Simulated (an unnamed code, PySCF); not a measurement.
Gas-phase reaction 2 R1 → P1, each structure at its B3LYP-D3(BJ)/def2-SVP stationary point, reached from a drawn start (curvature not checked).
R1, Cl3Ga (SMILES [Cl][Ga]([Cl])[Cl]) (charge 0, multiplicity 1):
```xyz
4

Ga     0.0001     0.0000    -0.0006
Cl     2.1345    -0.0097    -0.0090
Cl    -1.0588     1.8534    -0.0014
Cl    -1.0757    -1.8436     0.0111
```
P1: Cl6Ga2 (SMILES [Cl][Ga-]1([Cl])[Cl+][Ga-]([Cl])([Cl])[Cl+]1), charge 0, multiplicity 1.

P less R. No zero-point or thermal terms; no spin–orbit coupling.

Correlated levels freeze the cores. In cc and def2 sets filled d and f shells under p-block atoms count as core.

Programs: unnamed code (Gaussian orbitals); PySCF for the D3/D4 terms. Each number belongs to the level named beside it.

Total energies in hartree:

```json
[
 {"structure": "R1", "PBE/def2-TZVPP": "-3304.809238", "B3LYP-D3(BJ)/def2-TZVPP": "-3305.763750", "CCSD(T)/def2-TZVPP": "-3302.675675"},
 {"structure": "P1", "PBE/def2-TZVPP": "-6609.650354", "B3LYP-D3(BJ)/def2-TZVPP": "-6611.566246", "CCSD(T)/def2-TZVPP": "-6605.390939"}
]
```

### Question
Work out the reaction energy at each level in eV (1 hartree = 27.21139 eV), and say how far PBE/def2-TZVPP lies from CCSD(T)/def2-TZVPP.

### Answer
- PBE/def2-TZVPP: (-6609.650354) − 2 × (-3304.809238) = -0.031878 hartree = -0.867 eV
- B3LYP-D3(BJ)/def2-TZVPP: (-6611.566246) − 2 × (-3305.763750) = -0.038746 hartree = -1.054 eV
- CCSD(T)/def2-TZVPP: (-6605.390939) − 2 × (-3302.675675) = -0.039589 hartree = -1.077 eV
PBE/def2-TZVPP less CCSD(T)/def2-TZVPP: 0.210 eV. CCSD(T)/def2-TZVPP is the level counted from, the highest shown, and no exact or measured value.

The unnamed code is a program for electronic structure.
